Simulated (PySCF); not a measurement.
Al(H)2(OH)(MeCN) (C2H6AlNO), SMILES CC#N.[AlH2][OH] (of its parts, which are bonded in the computed structure), neutral, multiplicity 1. Atoms are numbered in the order given.

```xyz
11

Al    -1.5759     0.3560    -0.0274
H     -2.1479    -0.7748     0.9613
H     -1.9553     0.3514    -1.5980
O     -1.2950     1.8953     0.7517
H     -1.2457     2.6941     0.2041
C      2.7180    -1.4824    -0.2745
C      1.3953    -0.8910    -0.2313
N      0.3319    -0.4159    -0.1909
H      3.4491    -0.8064     0.2119
H      3.0272    -1.6505    -1.3253
H      2.7163    -2.4531     0.2604
```
Charge 0, spin multiplicity 1.

The structure is a stationary point at PBE-D3(BJ)/def2-SVP. The structure was generated by enumeration; whether it is a known compound was not checked.

Computed with PBE/def2-TZVP (PySCF).

Atomic charges (e):

| atom | IAO | Löwdin | Mulliken | meta-Löwdin |
|---|---|---|---|---|
| Al1 | 0.71 | -0.18 | 0.21 | 0.54 |
| H2 | -0.23 | -0.12 | -0.14 | -0.17 |
| H3 | -0.24 | -0.12 | -0.15 | -0.18 |
| O4 | -0.83 | -0.17 | -0.55 | -0.78 |
| H5 | 0.34 | 0.17 | 0.29 | [?] |
| C6 | -0.46 | -0.25 | -0.25 | [?] |
| C7 | 0.23 | -0.09 | -0.06 | 0.20 |
| N8 | -0.15 | 0.26 | 0.11 | [?] |
| H9 | 0.21 | 0.17 | 0.18 | [?] |
| H10 | 0.21 | 0.17 | 0.18 | [?] |
| H11 | 0.21 | 0.17 | 0.18 | [?] |

### Question
What belongs in the gaps? (The exact figures need the calculation; the answer reports its results.)

### Answer

- H5, meta-Löwdin: 0.33
- C6, meta-Löwdin: -0.36
- N8, meta-Löwdin: -0.10
- H9, meta-Löwdin: 0.18
- H10, meta-Löwdin: 0.17
- H11, meta-Löwdin: 0.18
